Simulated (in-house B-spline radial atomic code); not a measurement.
**LC-wPBE excitations of At⁷⁺**

Method: LC-wPBE. Computed with a B-spline radial code for spherical atoms: linear response of the closed shell [Xe] 4f14 5d10 with the functional's adiabatic kernel; scalar-relativistic (spin-free one-electron X2C), finite nucleus, no spin-orbit coupling, no double excitations, S, P, D and F terms only; shells from n = 3 respond. Only terms of natural parity with L up to 3 were computed.

Spin-orbit coupling is strong here, so these LS terms don't match observed levels.

Command:
```bash
python run_td.py task.json out
```
Settings (radii: box in bohr, nucleus in fm):
```
Z                        85
electrons                78
configuration            [Xe] 4f14 5d10
hamiltonian              x2c
method                   lc_wpbe
box_radius               12.81
rms_radius               5.53912
intervals                69
```

Run time, properties included: 13 s on 1 thread of Arm Neoverse N1 (shared host).

The lowest states, in the order of their Tamm-Dancoff energies; the method's threshold (minus the highest occupied level) is 128.40 eV. Labels give the largest channel, * marks a mixed state, and oscillator strengths are full-response dipole values. Semilocal kernels can invert the small singlet-triplet splittings of Rydberg terms. Energies in eV:

```csv
state,full response,Tamm-Dancoff,oscillator strength
5d → 6s 3D,28.771,28.796,-
5d → 6s 1D,29.958,29.988,-
5d → 6p 3P,46.97,47.00,-
5d → 6p 3F,47.24,47.26,-
5d → 6p 1F,47.82,47.82,-
5d → 6p 1P,49.00,49.09,1.17
5d → 5f 3P,64.05,64.10,-
5d → 5f 3F,64.98,65.01,-
5d → 5f 1F,66.80,66.84,-
5d → 6d 3S,68.73,68.75,-
5d → 6d 3D,69.40,69.41,-
5d → 6d 1D,?,?,-
5d → 6d 1S,73.84,74.27,-
5d → 7s 3D,74.47,74.47,-
5d → 7s 1D,?,?,-
5d → 5f 1P,74.75,75.82,6.77
```

(1) Where does 5d → 7s 1D lie?

(2) Where does 5d → 6d 1D lie?

(3) How large is the singlet-triplet splitting of 5d → 6s (D terms) in Tamm-Dancoff?

(4) What polarisabilities and dispersion coefficient does the method give?

## Answers

(1) At 74.71 eV in full response, 74.71 eV in Tamm-Dancoff.

(2) At 69.91 eV in full response, 69.92 eV in Tamm-Dancoff.

(3) 1.19 eV, from the unrounded values.

(4) Dipole 1.842 bohr³, quadrupole 3.213 bohr⁵, C6 7.526 hartree·bohr⁶ for two such species.
